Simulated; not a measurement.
Computed with an electronic-structure code on PBE0-D4/def2-TZVP structures; ΔE is electronic, products minus reactants. CCSD(T)/CBS adds triple-zeta CCSD(T) − MP2 to the extrapolated MP2 energy (def2 sets, frozen cores). DFT in def2-TZVPP. B3LYP here is the variant with VWN-RPA as its local correlation; programs differ in this. For Ge, Se outer-core shells are correlated without core-valence functions, which leaves a few kJ/mol of doubt a bond. Scalar relativity is left out up to krypton. One conformer a species, not always the lowest.

Consider the formal exchange of groups at the Se–B bond: `C[B]([GeH3])[SeH]` + `CC(O)Cl` → `CC(O)[SeH]` + `C[B](Cl)[GeH3]`.

```csv
level,ΔE (kJ/mol),difference from CCSD(T)/CBS
r2SCAN-D4,10.7,4.7
B3LYP-D4,5.8,-0.2
ωB97M-V,2.5,-3.5
PBE,11.3,5.3
r2SCAN,10.6,4.6
PBE0,9.2,3.2
B3LYP,5.3,-0.7
MP2/def2-TZVPP,4.4,-1.6
CCSD/def2-TZVPP,2.8,-3.2
MP2/def2-QZVPP,4.7,-1.3
CCSD(T)/CBS,6.0,0
```

Largest T1 diagnostic among the species: 0.012.

In def2-TZVPP, CCSD(T) changes the Hartree–Fock value by +4.8 kJ/mol (the triples alone add +2.2 kJ/mol) and MP2 changes it by +4.2 kJ/mol.

CCSD(T)/CBS has its own doubt, a few kJ/mol and more with outer-core shells, so smaller differences from it don't rank the levels.

Wall times of runs on species here (9 to 11 atoms): PBE0-D4/def2-TZVPP single point (4 runs), 2.2 to 5.5 s each; PBE0-D4/def2-TZVP vibrational analysis (2 runs), 2.2 to 3.3 min each. They ran on 2 to 4 threads of various Arm Neoverse processors. The hosts were shared with other jobs. The program was a development build.
